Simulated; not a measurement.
Program: an electronic-structure code.

The input (input.yaml):

```yaml
accuracy: low
crystal:
  lattice:
    - [7.113787, 0.0, 0.0]
    - [0.0, 7.113787, 0.0]
    - [0.0, 0.0, 7.113787]
  atoms:
    - { symbol: O, position: [0.71450636, 0.18535837, 0.7416874] }
    - { symbol: H, position: [0.83494198, 0.21639633, 0.79891276] }
    - { symbol: H, position: [0.73764537, 0.1867829, 0.59741298] }
    - { symbol: O, position: [0.24148771, 0.01244641, 0.36104988] }
    - { symbol: H, position: [0.28682283, 0.11039584, 0.26684057] }
    - { symbol: H, position: [0.10028985, 0.02830031, 0.36426545] }
    - { symbol: O, position: [0.26087849, 0.70098744, -0.10035234] }
    - { symbol: H, position: [0.30126358, 0.82916661, -0.15075416] }
    - { symbol: H, position: [0.28985749, 0.69421089, 0.03122269] }
    - { symbol: O, position: [0.0234368, 0.31317433, 0.89413213] }
    - { symbol: H, position: [0.15680395, 0.24902319, 0.91706062] }
    - { symbol: H, position: [0.04239644, 0.43517976, 0.96445089] }
    - { symbol: O, position: [0.26409117, 0.60125232, 0.25992555] }
    - { symbol: H, position: [0.17206979, 0.66992988, 0.34449919] }
    - { symbol: H, position: [0.31434428, 0.47599412, 0.28686909] }
    - { symbol: O, position: [0.59720734, 0.86609025, 0.41918895] }
    - { symbol: H, position: [0.47382218, 0.8989681, 0.36799243] }
    - { symbol: H, position: [0.61595122, 0.72979972, 0.4295589] }
    - { symbol: O, position: [0.32160774, 0.1789373, 0.03688288] }
    - { symbol: H, position: [0.41749052, 0.29123002, 0.02192578] }
    - { symbol: H, position: [0.38282042, 0.07862431, -0.04073937] }
    - { symbol: O, position: [0.54597222, 0.43582204, 0.97906419] }
    - { symbol: H, position: [0.61065674, 0.35121377, 0.87778548] }
    - { symbol: H, position: [0.46657964, 0.52884543, 0.92046938] }
    - { symbol: O, position: [0.3848306, -0.00253143, 0.73201706] }
    - { symbol: H, position: [0.31908521, 0.03809466, 0.61494307] }
    - { symbol: H, position: [0.52199928, 0.03123972, 0.72013649] }
    - { symbol: O, position: [0.88021583, 0.05892809, 0.32437094] }
    - { symbol: H, position: [0.89390535, 0.14075881, 0.21057122] }
    - { symbol: H, position: [0.77234769, -0.04039862, 0.31212898] }
    - { symbol: S, position: [0.94307992, 0.67030637, 0.53403727] }
    - { symbol: H, position: [1.02434138, 0.53085055, 0.64009874] }
    - { symbol: H, position: [0.94769518, 0.77683917, 0.69713102] }
basis:
  ecutwfc: 420.0
kpoints:
  mp_grid: { grid: [1, 1, 1] }
hamiltonian:
  xc: lda
scf:
  occupations: { method: fermi_dirac, width: 0.02 }
  lower_state_search: "off"
  max_iter: 99
md:
  timestep: 0.5
  n_steps: 25
  ensemble: langevin
  temperature: 500.0
  initial_velocities: maxwell_boltzmann
  seed: 654793
  friction: 0.01
  pressure: 20.0
  fix_cell: [shape]
  masses: [{ species: H, mass: 2.014 }]
```

Run as:

```bash
$ dft run input.yaml --threads 1 --pin off --max-ram 3072MiB --backend cpu --events-out ev --progress --plain --runs-dir out
```

What does the program answer?

The input was rejected before any iteration.

```
Error: YAML parse error: error: line 54 column 13: unknown variant `langevin`, expected one of nve, nve_milne, nvt_langevin, nvt_nose_hoover, npt_langevin
  --> <input>:54:13
   |
52 |   timestep: 0.5
53 |   n_steps: 25
54 |   ensemble: langevin
   |             ^ unknown variant `langevin`, expected one of nve, nve_milne, nvt_langevin, nvt_nose_hoover, npt_langevin
55 |   temperature: 500.0
56 |   initial_velocities: maxwell_boltzmann
```

The LDA dynamics run behind this (33 atoms in its input) lasted 0.04 s of wall time on one thread of Arm Neoverse N1. The host was shared, so the time is rough. The program was a development build.
